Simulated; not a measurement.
A structure relaxed at PBE-D4/def2-SVP, charge 0, singlet:

Cartesian coordinates in Å:
```
C 2.789 1.185 -0.332
C 1.542 1.740 -1.037
C 2.270 -0.232 -2.513
C 1.252 0.905 -2.337
C 0.594 2.494 1.227
C 0.317 1.687 -0.078
C -0.952 2.220 -0.804
C -0.151 0.296 -2.236
C -1.227 1.382 -2.106
C -2.168 2.138 0.130
C -2.606 0.705 -2.059
C 2.530 -0.281 0.042
C 2.241 -1.118 -1.257
C 1.587 0.462 2.312
C 0.531 1.571 2.457
C 1.326 -0.378 1.025
C 0.065 0.191 0.299
C 0.852 -1.757 -1.140
C -0.219 -0.649 -1.015
C -0.866 0.934 2.541
C -1.167 0.101 1.257
C -2.405 0.668 0.502
C -1.627 -1.280 -0.909
C -2.680 -0.171 -0.798
C 1.045 -1.868 1.378
C 0.765 -2.694 0.071
C -0.162 -1.968 2.322
C -1.395 -1.399 1.606
C -0.632 -3.334 0.098
C -1.677 -2.225 0.298
H 3.680 1.272 -0.985
H 3.033 1.784 0.566
H 1.711 2.805 -1.308
H 3.288 0.163 -2.704
H 2.001 -0.840 -3.404
H 1.284 1.576 -3.222
H 1.586 2.988 1.180
H -0.138 3.319 1.341
H -0.763 3.281 -1.077
H -0.352 -0.304 -3.152
H -1.167 2.048 -2.993
H -2.011 2.754 1.035
H -3.066 2.569 -0.357
H -3.423 1.453 -2.079
H -2.742 0.073 -2.962
H 3.422 -0.696 0.562
H 2.996 -1.927 -1.352
H 2.601 0.910 2.289
H 1.575 -0.186 3.212
H 0.730 2.160 3.377
H 0.643 -2.340 -2.065
H -1.631 1.724 2.684
H -0.933 0.296 3.446
H -3.278 0.593 1.186
H -1.816 -1.867 -1.836
H -3.684 -0.642 -0.729
H 1.949 -2.269 1.886
H 1.537 -3.486 -0.039
H 0.030 -1.425 3.267
H -0.336 -3.019 2.627
H -2.277 -1.456 2.280
H -0.822 -3.856 -0.864
H -0.707 -4.106 0.890
H -2.692 -2.672 0.355
```

Question: Give its formula and point group.

Answer: C₃₀H₃₄, a nanocrystal cut from hexagonal diamond. Point group C3v (tolerance 0.1 Å).

Question: Summarise the bond lengths by kind (pairs closer than 1.2 times the sum of covalent radii, bridged metal pairs left out).

Answer: 43 × C–C 1.53 to 1.59 Å; 34 × C–H 1.11 Å.

Single mean-field runs in def2-SVP are fitted with def2-universal-jkfit.

Timing: the PBE-D4/def2-SVP relaxation behind this (64 atoms in its input) took 28 s of wall time on one NVIDIA H100 GPU, with 2 threads of AMD EPYC 7R13. Launch command: `dft run in.yaml --threads 2 --pin off --events-out ev --progress --plain --max-ram 32768MiB --backend cuda --devices 0, --max-vram 18GiB`. The host and GPU were shared with other jobs. The program was a development build.
